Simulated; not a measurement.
Reactions of `BN([SiH3])CC=C`.

Gas-phase electronic energies from the program, PBE0-D4/def2-TZVP geometries. CCSD(T)/CBS is the MP2 limit (def2-TZVPP, def2-QZVPP) plus CCSD(T) − MP2 in def2-TZVPP, frozen cores. This one scheme is used for every species, atoms too. For atomizations the MP2-based limit and the directly extrapolated one differ by several kJ/mol either way, and by 10 to 25 for some Ge, Se and Sn compounds, so smaller differences from it don't rank the levels. No spin–orbit coupling; open shells (•) take unrestricted orbitals. Spin–orbit coupling would lower the free atoms: a little for B, C, Si. Bonds to Br are less sure, by a few kJ/mol each and by 10 to 20 or more in all where they break to atoms, as the def2 sets lack core-valence functions. Scalar relativity is left out up to krypton. One conformer a species, not always the lowest. Close contacts that the SMILES don't draw, and that count in the energies: Cl···B 2.22 Å in `B[SiH2]CCl`.

(1) Order these by ΔE at CCSD(T)/CBS, lowest first. (Estimate.)
A. `BN([SiH3])CC=C` + HBr → `C=CCBr` + `BN[SiH3]`
B. `BN([SiH3])CC=C` + `B[SiH2]CCl` → `[SiH3][SiH2]CCl` + `BN(B)CC=C`
C. `BN([SiH3])CC=C` + HBr → `BBr` + `C=CCN[SiH3]`
D. `BN([SiH3])CC=C` + CH₄ → `BN([SiH3])CC` + ethylene
E. `BN([SiH3])CC=C` + `C[S][AlH][OH]` → `C[S][Al]([OH])[SiH3]` + `BNCC=C`
F. `BN([SiH3])CC=C` + `BC` → `BBC` + `C=CCN[SiH3]`
G. `BN([SiH3])CC=C` → B• + 3 C• + 10 H• + N• + Si•
H. `BN([SiH3])CC=C` + H₂ → `BN(C)[SiH3]` + ethylene

Largest T1 diagnostic: 0.014, for B•.

## Answers

(1) B (-0.90 eV), H (-0.45 eV), A (-0.17 eV), D (+0.18 eV), E (+0.27 eV), C (+0.61 eV), F (+1.61 eV), G (+62.87 eV).

Wall times of runs on species here (2 to 16 atoms): PBE0-D4/def2-TZVPP single point (19 runs), 0.05 to 7 s each; PBE0-D4/def2-TZVP relaxation (19 runs), 0.15 to 71 s each; MP2/def2-QZVPP single point (13 runs), 6 to 62 s each; CCSD(T)/def2-TZVPP single point (19 runs), 0.1 s to 24 min each. They ran on 2 to 4 threads of various AMD EPYC, Arm Neoverse and Intel Xeon processors (where recorded). Some hosts were shared with other jobs. The program was a development build.
